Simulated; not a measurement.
Neutral tantalum, 73 electrons, occupied as [Kr] 4d10 4f14 5s2 5p5.5 5d3 6s2 6d0.5 (fractional occupations, a model configuration).

Method: scalar-relativistic Kohn-Sham, RPBE, spin-unpolarised, spherical densities, point nucleus; computed with a radial shooting solver on a logarithmic mesh with Libxc functionals.

Energy parts (eV):
total: -424614.09
kinetic: 466625.35
electron-nucleus: -1048409.70
Hartree: 165751.69
exchange-correlation: -8581.44

Orbitals (lengths in bohr, moments of r in powers of bohr; r(max) is where P^2 peaks; r(90%) holds 90 % of the orbital's charge):
| orbital | occ. | eigenvalue (eV) | r(max) | r(90%) | <r^4> | <r^2> |
|---|---|---|---|---|---|---|
| 1s | 2 | -67379.89 | 0.01167 | 0.0339 | 6.199e-07 | 0.0004784 |
| 2s | 2 | -11580.77 | 0.06684 | 0.122 | 0.00009377 | 0.007372 |
| 2p | 6 | -10147.54 | 0.05477 | 0.115 | 0.00007327 | 0.006084 |
| 3s | 2 | -2656.856 | 0.1886 | 0.300 | 0.003461 | 0.04793 |
| 3p | 6 | -2230.662 | 0.1865 | 0.306 | 0.003713 | 0.04865 |
| 3d | 10 | -1733.995 | 0.1520 | 0.288 | 0.002875 | 0.04038 |
| 4s | 2 | -545.7709 | 0.4288 | 0.659 | 0.08195 | 0.2376 |
| 4p | 6 | -406.0185 | 0.4496 | 0.709 | 0.1093 | 0.2706 |
| 4d | 10 | -227.2492 | 0.4615 | 0.785 | 0.1630 | 0.3172 |
| 4f | 14 | -29.6524 | 0.4414 | 1.07 | 0.6627 | 0.5157 |
| 5s | 2 | -77.6596 | 0.9872 | 1.58 | 2.696 | 1.351 |
| 5p | 5.5 | -43.8010 | 1.121 | 1.88 | 5.427 | 1.871 |
| 5d | 3 | -6.9699 | 1.538 | 3.30 | 53.81 | 5.167 |
| 6s | 2 | -7.8179 | 2.670 | 4.58 | 190.5 | 10.99 |
| 6d | 0.5 | -0.4572 | 13.31 | 20.9 | 78920 | 226.3 |

The highest occupied level is 6d at -0.457 eV. The density falls to 0.001 e/bohr^3 at r = 4.68 bohr. Summed over all electrons, <r^2> = 177.0 bohr^2, which gives a Langevin (diamagnetic) susceptibility term of -140 x 10^-6 cm^3/mol.

Timing: the run behind this took 0.33 s on one thread (processor not recorded).
